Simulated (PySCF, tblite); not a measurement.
Isomers of C9H8. Level: GFN2-xTB in tblite, geometry and Hessian alike; calculated harmonic values, unscaled, isolated species. Errors from tens to a few hundred cm⁻¹ against measured bands are possible. One conformer each.

Electronic energies: PBE0/pcSseg-1 single points on the GFN2-xTB geometries (PySCF, gas phase).

```json
{"SMILES": "C#C/C(C)=C(/C#C)C=C", "electronic energy, lowest = 0 (kJ/mol)": "314.1"}
{"SMILES": "C#CC1C=CC=CC=C1", "electronic energy, lowest = 0 (kJ/mol)": "177.8"}
{"SMILES": "C=C=Cc1ccccc1", "electronic energy, lowest = 0 (kJ/mol)": "0.0"}
```

Task: How do GFN2-xTB zero-point energies change the relative energies?

Result: 
```csv
SMILES,ZPE (kJ/mol),of it from modes above 1550 cm⁻¹,electronic (kJ/mol),"with ZPE, lowest = 0 (kJ/mol)",lowest mode (cm⁻¹),rings
C=C=Cc1ccccc1,349.6,178.2,0.0,0.0,54,1
C#CC1C=CC=CC=C1,348.2,190.1,177.8,176.5,102,1
C#C/C(C)=C(/C#C)C=C,336.3,196.6,314.1,300.9,64,0
```

The zero-point energies span 13.3 kJ/mol, from `C#C/C(C)=C(/C#C)C=C` to `C=C=Cc1ccccc1`. The order is unchanged.

Task: And how do the electronic energies of GFN2-xTB itself compare?

Result: `C=C=Cc1ccccc1` 0.0; `C#CC1C=CC=CC=C1` 141.5; `C#C/C(C)=C(/C#C)C=C` 267.6 kJ/mol, lowest = 0. Against the energies above, taken from the same isomer `C=C=Cc1ccccc1`, the largest difference is 46.5 kJ/mol.

Task: What do entropy and thermal enthalpy add at 298.15 K and 1 bar (rigid rotor, harmonic oscillator, one conformer each)?

Result: 
| SMILES | point group | symmetry number | S (J/(mol K)) | H − H(0) (kJ/mol) | ZPE + H − H(0) − TS (kJ/mol) |
| --- | --- | --- | --- | --- | --- |
| C=C=Cc1ccccc1 | Cs | 1 | 370.9 | 23.79 | 262.8 |
| C#CC1C=CC=CC=C1 | Cs | 1 | 366.1 | 24.00 | 263.0 |
| C#C/C(C)=C(/C#C)C=C | Cs | 1 | 420.2 | 30.68 | 241.7 |

Wall-clock times with 17 atoms in the input, where recorded: PBE0/pcSseg-1 NMR shielding in PySCF (3 runs), 24 to 27 s each. They ran on one thread of Arm Neoverse V2 (where recorded). Some hosts were shared, so the times are rough.
